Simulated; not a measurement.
Input:

Input:
```yaml
crystal:
  periodic: [false, false, false]
  atoms:
    - {symbol: In, position_ang: [0.00000000, 0.00000000, 0.00000000]}
    - {symbol: Br, position_ang: [-0.00000000, -0.00000000, -2.36845066]}
    - {symbol: Br, position_ang: [0.00000000, 0.00000000, 2.36845066]}
basis:
  gaussian:
    orbitals: def2-TZVPD
hamiltonian:
  xc: {name: PBE0}
magnetization: {spin_polarized: true, initial_magnetization: 1}
```

### Question
What final total energy does it print?

### Answer
-5337.92404 Eh (PBE0/def2-TZVPD). The basis has 170 functions.
